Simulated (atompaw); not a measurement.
# Logarithmic derivatives: tin, PAW (atompaw)

atompaw 4.2.0.5 input, output lines left out:

```
Sn 50
GGA-PBESOL loggrid 1500 logderivrange -4 5 226
5 5 4 0 0 0
5 0 1.75
5 1 2.25
0 0 0
c
c
c
c
v
c
c
c
v
c
v
2
3.00 2.70 2.45 2.90
y
4.3
n
y
4.95
n
y
0.5
n
custom polynom gramschmidtortho sinc
bessel
3.00
3.00
3.00
3.00
1.70
1.70
```

The phase is arctan(r·u′/u) with u = r·R(r), unwrapped; energies in Ry, scanned from -4 to 5 Ry. A pole is an energy at which the radial function vanishes at the test radius. The pseudo phase is shifted by a multiple of π to meet the all-electron one at the reference energy, and phase errors are pseudo minus all-electron; the curves can meet again beyond the range given. Levels narrower than the energy grid can be missing from the lists of poles.

**Question.** For each channel, where are the poles, and over which energies does the pseudopotential scatter like the atom?

**Answer.**

```csv
channel,radius (bohr),reference energy (Ry),"poles, all-electron","poles, pseudo",unbroken range about the reference energy with phases within 0.05 rad,phase error 1 Ry above the reference energy (rad)
s,3.01,-0.74,0.02,0.01,below 2.1,-0.004
p,3.01,-0.29,0.91,0.90,below 3.2,-0.003
d,3.01,-2.03,"-2.00, 2.64","-2.00, 2.68",below 4.4,+0.000
```

Phases in the s channel:

```tsv
E (Ry)	all-electron	pseudo
-4.00	1.381	1.380
-3.52	1.363	1.362
-3.04	1.339	1.337
-2.56	1.303	1.301
-2.08	1.241	1.239
-1.60	1.103	1.100
-1.12	0.512	0.507
-0.64	-1.164	-1.164
-0.16	-1.516	-1.518
0.32	-1.638	-1.642
0.80	-1.721	-1.728
1.28	-1.811	-1.824
1.76	-1.955	-1.981
2.24	-2.309	-2.380
2.72	-3.425	-3.534
3.20	-4.220	-4.239
3.68	-4.456	-4.459
4.16	-4.560	-4.560
4.64	-4.620	-4.620
```

Run time: the atompaw run behind this took 0.55 s (wall time) on one thread (processor not recorded).
